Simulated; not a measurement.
Program: an electronic-structure code.

Input file:

```yaml
accuracy: low
crystal:
  lattice:
    - [7.67918, 0.0, 0.0]
    - [0.0, 15.358359, 0.0]
    - [0.0, 0.0, 17.2555]
  atoms:
    - { symbol: H, position: [0.409392, 0.0, 0.0579525] }
    - { symbol: H, position: [0.090608, 0.0, 0.0579525] }
    - { symbol: H, position: [0.909392, 0.0, 0.0579525] }
    - { symbol: H, position: [0.590608, 0.0, 0.0579525] }
    - { symbol: H, position: [0.409392, 0.25, 0.0579525] }
    - { symbol: H, position: [0.090608, 0.25, 0.0579525] }
    - { symbol: H, position: [0.909392, 0.25, 0.0579525] }
    - { symbol: H, position: [0.590608, 0.25, 0.0579525] }
    - { symbol: H, position: [0.409392, 0.5, 0.0579525] }
    - { symbol: H, position: [0.090608, 0.5, 0.0579525] }
    - { symbol: H, position: [0.909392, 0.5, 0.0579525] }
    - { symbol: H, position: [0.590608, 0.5, 0.0579525] }
    - { symbol: H, position: [0.409392, 0.75, 0.0579525] }
    - { symbol: H, position: [0.090608, 0.75, 0.0579525] }
    - { symbol: H, position: [0.909392, 0.75, 0.0579525] }
    - { symbol: H, position: [0.590608, 0.75, 0.0579525] }
    - { symbol: Si, position: [0.25, 0.0, 0.1081105] }
    - { symbol: Si, position: [0.75, 0.0, 0.1081105] }
    - { symbol: Si, position: [0.25, 0.25, 0.1081105] }
    - { symbol: Si, position: [0.75, 0.25, 0.1081105] }
    - { symbol: Si, position: [0.25, 0.5, 0.1081105] }
    - { symbol: Si, position: [0.75, 0.5, 0.1081105] }
    - { symbol: Si, position: [0.25, 0.75, 0.1081105] }
    - { symbol: Si, position: [0.75, 0.75, 0.1081105] }
    - { symbol: Si, position: [0.269316, 0.12211089, 0.18103196] }
    - { symbol: Si, position: [0.75574896, 0.12826351, 0.17942739] }
    - { symbol: Si, position: [0.22928123, 0.37612102, 0.19155941] }
    - { symbol: Si, position: [0.72231765, 0.3734719, 0.18557744] }
    - { symbol: Si, position: [0.27439698, 0.64008093, 0.19954199] }
    - { symbol: Si, position: [0.74843581, 0.63032595, 0.17180017] }
    - { symbol: Si, position: [0.24354881, 0.86688423, 0.18772832] }
    - { symbol: Si, position: [0.78630813, 0.86909822, 0.18276918] }
    - { symbol: Si, position: [0.01379529, 0.14035068, 0.24401495] }
    - { symbol: Si, position: [0.52048125, 0.12346134, 0.26320074] }
    - { symbol: Si, position: [-0.02095423, 0.38269346, 0.26918117] }
    - { symbol: Si, position: [0.47714512, 0.3694409, 0.26575459] }
    - { symbol: Si, position: [-0.01291215, 0.64447568, 0.25953513] }
    - { symbol: Si, position: [0.53251928, 0.64459653, 0.26533093] }
    - { symbol: Si, position: [0.00849704, 0.8811721, 0.27313792] }
    - { symbol: Si, position: [0.51496466, 0.86690066, 0.2605887] }
    - { symbol: Si, position: [0.03734356, 0.02223153, 0.33782185] }
    - { symbol: Si, position: [0.47289333, -0.01730629, 0.33960559] }
    - { symbol: Si, position: [-0.01857841, 0.24294791, 0.32969437] }
    - { symbol: Si, position: [0.50305936, 0.23740381, 0.34570688] }
    - { symbol: Si, position: [0.01332001, 0.50894164, 0.34326028] }
    - { symbol: Si, position: [0.53774493, 0.50355286, 0.31982663] }
    - { symbol: Si, position: [0.00597846, 0.75485283, 0.35133941] }
    - { symbol: Si, position: [0.5265432, 0.76079759, 0.36799016] }
    - { symbol: Si, position: [0.25469622, 0.02651739, 0.42923199] }
    - { symbol: Si, position: [0.73501436, 0.04768231, 0.36722958] }
    - { symbol: Si, position: [0.24182239, 0.16041681, 0.36348929] }
    - { symbol: Si, position: [0.7648833, 0.19735752, 0.41730808] }
    - { symbol: Si, position: [0.27746838, 0.54277103, 0.38418221] }
    - { symbol: Si, position: [0.77900111, 0.51728354, 0.4182052] }
    - { symbol: Si, position: [0.26870838, 0.6838303, 0.34136714] }
    - { symbol: Si, position: [0.76526687, 0.66697743, 0.38362974] }
    - { symbol: Ga, position: [0.57990558, 0.35580011, 0.46264565], spin: 1.0 }
magnetization:
  spin_polarized: true
basis:
  ecutwfc: 420.0
kpoints:
  mp_grid: { grid: [1, 1, 1] }
hamiltonian:
  xc: pbe
  pseudopotentials: { kind: paw, paw: { folder: soft_1 } }
scf:
  occupations: { method: fermi_dirac, width: 0.02 }
  lower_state_search: "off"
  max_iter: 86
md:
  timestep: 0.5
  n_steps: 25
  ensemble: nvt_langevin
  temperature: 1800.0
  initial_velocities: maxwell_boltzmann
  seed: 385318
  constraints:
    - { sites: [0, 1, 2, 3, 4, 5, 6, 7, 8, 9, 10, 11, 12, 13, 14, 15, 16, 17, 18, 19, 20, 21, 22, 23] }
  temperature_schedule: [{ n_steps: 500, end_temperature: 100.0 }]
```

Launched with:

```bash
$ dft run input.yaml --threads 4 --pin off --max-ram 10240MiB --backend cpu --events-out ev --progress --plain --runs-dir out
```

**Question.** Does this input run?

**Answer.** The program refused the input.

```
Error: invalid value for `md.temperature_schedule`: takes 500 steps (the sum of its n_steps), more than the run's md.n_steps: 25 — raise that, or shorten the schedule
```

Time and hardware: the PBE dynamics run behind this (57 atoms in its input) lasted 0.05 s of wall time on 4 threads of Arm Neoverse V2, with a peak memory of 0.062 GiB. The host was shared, so the time is rough. The program was a development build.
